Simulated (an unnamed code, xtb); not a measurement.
## Two structures of CH5AlBF

We compare X, a singlet given by its coordinates, with Y, `FB[CH2][AlH2]`, a singlet. Both are isolated molecules in the gas phase, relaxed with PBE0-D3(BJ)/pcseg-1; the shapes shown needn't be the lowest conformers.

X (Å):

```xyz
9

C    -1.2222   -0.3479   -1.1259
Al    1.1584    0.5858    0.9750
B     0.0197   -0.7420   -0.2424
F     2.4872    0.4561    1.9922
H    -2.0699    0.0390   -0.5486
H    -0.9885    0.3691   -1.9214
H    -1.5755   -1.2650   -1.6248
H     1.1059   -0.9771   -0.7545
H    -0.1250   -1.3524    0.8083
```

Close contacts (Å): C1–B3 1.57, Al2–B3 2.13, Al2–F4 1.68, C1–H5 1.10, C1–H6 1.10, C1–H7 1.10, B3–H8 1.22, B3–H9 1.22.

Y (Å):

```xyz
9

C    -0.6086   -0.0305   -0.7321
Al    1.1977   -0.8214   -0.8226
B    -1.1849   -0.1711    0.6763
F    -1.0120    0.8123    1.5722
H    -1.1767   -0.6468   -1.4483
H    -0.5285    1.0058   -1.0870
H    -1.7496   -1.1564    1.0798
H     2.4067    0.0613   -1.3519
H     1.4059   -2.3423   -0.4132
```

Q: Which of the two would you expect CCSD(T)/def2-TZVP electronic energies to favour?

A: Too close to call at this level: CCSD(T)/def2-TZVP gives E(Y) − E(X) = +0.14 kJ/mol.

How the difference moves with the method:

```tsv
level	geometry	E(Y) − E(X) (kJ/mol)	departure from the last row (kJ/mol)	job, with rough time for the two
PBE0-D3(BJ)/pcseg-1	PBE0-D3(BJ)/pcseg-1	+4.15	+4.01	optimisation, 56 s
HF/def2-TZVP	PBE0-D3(BJ)/pcseg-1	−58.24	−58.37	part of the CCSD(T) run
MP2/def2-TZVP	PBE0-D3(BJ)/pcseg-1	−3.28	−3.41	part of the CCSD(T) run
CCSD(T)/def2-TZVP	PBE0-D3(BJ)/pcseg-1	+0.14		single point, 45 s
```

The largest departure from CCSD(T)/def2-TZVP is that of HF/def2-TZVP, 58.37 kJ/mol. Levels run at GFN2-xTB geometries aren't shown.

With harmonic frequencies from PBE0-D3(BJ)/pcseg-1 (ideal gas, rigid rotor, one conformer each, 400 K, 1 atm): on the last row, ΔE + ΔZPE = −12.58 kJ/mol. A mode under 50 cm⁻¹ makes harmonic enthalpies and free energies unreliable, so none is given.

The correlated steps freeze 8 core orbitals. Run with the unnamed code; the last row on 2 threads of Arm Neoverse V2 on a shared host.
